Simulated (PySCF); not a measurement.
A species of formula C6H11N has this rotational fingerprint, computed with PBE0/def2-SVPD in PySCF (dipole) on a GFN2-xTB geometry, gas phase:

```
Rotational constants : A = 10997, B = 860.8, C = 849.6 MHz
Dipole components    : |μa| = 0.35 D, |μb| = 0.72 D, |μc| = 0.37 D
Inertial defect      : -38.18 u·Å²
κ                    : -1.00
```

Question: Which structure is it? (One computed conformer of each.)
A. `[CH3:1][CH2:2][N:3]1[CH2:4][CH:5]=[CH:6][CH2:7]1` with C1–C2–N3–C4 66°, C2–N3–C4–C5 147°, N3–C4–C5–C6 -11°, C5–C6–C7–N3 11°, C2–N3–C7–C6 -148°
B. `[CH3:1][C:2]#[C:3][CH2:4][CH2:5][NH:6][CH3:7]` with C3–C4–C5–N6 179°, C4–C5–N6–C7 69°
C. `[CH2:1]1[CH2:2][CH:3]([C@@H:4]2[CH2:5][NH:6]2)[CH2:7]1` with C2–C3–C4–C5 -96°, C7–C1–C2–C3 9°, C1–C2–C3–C4 -128°, C3–C4–C5–N6 -110°, C2–C3–C7–C1 9°
D. `[CH3:1][NH:2][CH:3]1[CH2:4][CH:5]=[CH:6][CH2:7]1` with C1–N2–C3–C4 170°, N2–C3–C4–C5 137°, C3–C4–C5–C6 -11°, C5–C6–C7–C3 11°, N2–C3–C7–C6 -137°
E. `[CH2:1]=[C:2]1[CH2:3][CH2:4][C@H:5]([NH2:6])[CH2:7]1` with C4–C5–N6–H -60° and -179°, C1–C2–C3–C4 176°, C2–C3–C4–C5 26°, C3–C4–C5–N6 85°, C4–C5–C7–C2 33°
F. `[CH3:1][CH2:2][NH:3][C@:4]12[CH2:5][C@H:6]1[CH2:7]2` with C1–C2–N3–C4 179°, C2–N3–C4–C5 -97°

Answer: B. It is CC#CCCNC, a near-prolate asymmetric top, point group C1. The candidates at the same level (rigid rotor, commonest isotopes):

| SMILES | A (MHz) | B (MHz) | C (MHz) | μa (D) | μb (D) | μc (D) | Δ (u·Å²) | point group | rotor |
| --- | --- | --- | --- | --- | --- | --- | --- | --- | --- |
| CC#CCCNC | 10997 | 860.8 | 849.6 | 0.35 | 0.72 | 0.37 | -38.18 | C1 | near-prolate asymmetric top |
| C=C1CC[C@H](N)C1 | 4439 | 2231 | 1862 | 0.50 | 0.48 | 0.36 | -68.91 | C1 | asymmetric top |
| C1CC([C@@H]2CN2)C1 | 6899 | 1659 | 1456 | 1.14 | 0.78 | 1.04 | -30.73 | C1 | near-prolate asymmetric top |
| CNC1CC=CC1 | 6139 | 1861 | 1521 | 0.44 | 0.41 | 0.77 | -21.56 | C1 | asymmetric top |
| CCN[C@]12C[C@H]1C2 | 7155 | 1432 | 1356 | 0.58 | 0.80 | 0.26 | -50.87 | – | near-prolate asymmetric top |
| CCN1CC=CC1 | 6326 | 1896 | 1548 | 0.14 | 0.06 | 0.62 | -19.86 | C1 | asymmetric top |

`C1CC([C@@H]2CN2)C1` has B 93 % too high; `CNC1CC=CC1` has B 116 % too high; `CCN[C@]12C[C@H]1C2` has B 66 % too high; `C=C1CC[C@H](N)C1` has B 159 % too high; `CCN1CC=CC1` has B 120 % too high. No structure here is proved a minimum.

Timing: 6 timed runs behind this (TDDFT PBE0/def2-SVPD; inputs of 18 atoms) took 24 to 98 s of wall time each (median 57 s), on one thread of various AMD EPYC, Arm Neoverse and Intel Xeon processors. The hosts were shared with other jobs.
